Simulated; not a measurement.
A set of 12 reactions (ligand exchange), with CCSD(T)/CBS values in kJ/mol:

| reaction | ΔE |
| --- | --- |
| `[GeH3][CH]=[Se]` + H–F → `[F][GeH3]` + `C=[Se]` | -55.8 |
| `N[SiH2]N[SiH](N)Cl` + `N[SiH](O)Cl` → `N[SiH2]O[SiH](N)Cl` + `N[SiH](N)Cl` | -51.4 |
| `[NH2][Al]([F])[F]` + CH₃SH → `C[S][Al]([NH2])[F]` + H–F | 77.4 |
| `O[SiH2]/C=[CH]\[GeH2][OH]` + `C=C[SiH](O)O` → `C=C[SiH](O)O[SiH2]O` + `C=[CH][GeH2][OH]` | -125.2 |
| `Cl[SiH2]Br` + `O[SiH](O)F` → `O[SiH](F)O[SiH2]Cl` + HBr | -27.8 |
| `[AlH2][S]BS` + `OCS[SiH3]` → `[AlH2][O]CS[SiH3]` + `SBS` | -55.4 |
| `[AlH2][O]C[SiH2][SiH3]` + `[NH2][GeH3]` → `[SiH3][SiH2][NH][GeH3]` + `C[O][AlH2]` | -69.3 |
| `[NH2][Al]([OH])[F]` + `N[SiH3]` → `[NH2][Al]([F])[NH][SiH3]` + H₂O | 26.7 |
| `[SiH3][NH][SnH2][SiH3]` + `N=[CH][SnH3]` → `[SiH3]/N=[CH]\[SnH3]` + `[SiH3][NH][SnH3]` | -1.2 |
| `C#[C][In]([F])[Cl]` + H₂Se → `[F][In]([Cl])[SeH]` + `C#C` | -88.4 |
| `N[SiH2][SiH2]CO` + `O[SiH3]` → `OC[SiH2]O[SiH3]` + `N[SiH3]` | -123.6 |
| `C=N/C=N/[SiH3]` + HI → `[SiH3]I` + `C=NC=N` | -47.6 |

Program: an electronic-structure code. Geometries: PBE0-D4/def2-TZVP. ΔE: electronic, gas phase. CBS: MP2 limit from def2 TZ/QZ plus the TZ coupled-cluster correction, frozen cores. This one scheme is used for every species. Double bonds are as drawn, so ΔE can hold a change between cis and trans. DFT in def2-TZVPP. B3LYP here is the variant with VWN-RPA as its local correlation; programs differ in this. def2 core potentials past Kr. For Br, Ge, I, In, Se, Sn outer-core shells are correlated without core-valence functions, which leaves a few kJ/mol of doubt a bond. Scalar relativity is left out up to krypton. Each species was taken in one conformer, which may not be the lowest. Close contacts that the SMILES don't draw, and that count in the energies: S···Al 2.50 Å in `[AlH2][O]CS[SiH3]`.

Question: Give the mean, mean absolute and largest difference (level minus CCSD(T)/CBS, kJ/mol) for: PBE-D4, PBE0-D4, B3LYP-D4, ωB97X-V, ωB97M-V, B2PLYP, PBE, PBE0, B3LYP, HF/def2-TZVPP, SCS-MP2/def2-TZVPP, CCSD/def2-TZVPP, MP2/def2-QZVPP, CCSD/CBS(def2). (Estimate.)

Answer: The calculation gave: 
| level | mean | mean absolute | largest |
| --- | --- | --- | --- |
| PBE-D4 | 5.5 | 8.0 | 30.9 |
| PBE0-D4 | 2.9 | 5.3 | 19.3 |
| B3LYP-D4 | -1.4 | 4.5 | -12.8 |
| ωB97X-V | -0.2 | 3.8 | -16.1 |
| ωB97M-V | -0.6 | 3.7 | -12.4 |
| B2PLYP | -0.6 | 4.8 | -14.9 |
| PBE | 6.6 | 9.0 | 32.5 |
| PBE0 | 3.8 | 6.5 | 20.6 |
| B3LYP | 0.3 | 6.2 | -21.1 |
| HF/def2-TZVPP | -7.8 | 14.9 | -36.1 |
| SCS-MP2/def2-TZVPP | -1.7 | 6.4 | -12.1 |
| CCSD/def2-TZVPP | -0.4 | 4.7 | 9.4 |
| MP2/def2-QZVPP | -0.9 | 2.5 | -8.1 |
| CCSD/CBS(def2) | -0.8 | 2.1 | -4.5 |

The largest T1 diagnostic in the set is 0.015, for `C#[C][In]([F])[Cl]` (customary mark 0.02).

CCSD(T)/CBS is a level of theory with its own doubt, and the functionals carry their triple-zeta basis error, so these figures describe this set and don't rank the functionals.

Wall times of runs on species here (2 to 15 atoms): PBE-D4/def2-TZVPP single point (46 runs), 0.2 to 7.5 s each on 2 to 4 threads, plus one NVIDIA H100 GPU for 4 of the runs; B3LYP-D4/def2-TZVPP single point (46 runs), 0.25 to 8 s each on 2 to 4 threads, plus one NVIDIA H100 GPU for 4 of the runs; wB97X-V/def2-TZVPP single point (46 runs), 0.4 to 14 s each on 2 to 4 threads, plus one NVIDIA H100 GPU for 4 of the runs; wB97M-V/def2-TZVPP single point (46 runs), 0.55 to 20 s each on 2 to 4 threads, plus one NVIDIA H100 GPU for 4 of the runs; PBE0-D4/def2-TZVP relaxation (46 runs), 0.76 s to 4.9 min each on 2 to 4 threads, plus one NVIDIA H100 GPU for 4 of the runs; PBE0-D4/def2-TZVP vibrational analysis (32 runs), 0.8 s to 3.2 min each on 2 to 4 threads. They ran on various AMD EPYC, Arm Neoverse and Intel Xeon processors (where recorded). Some hosts and some GPUs were shared, so the times are rough. The program was a development build.
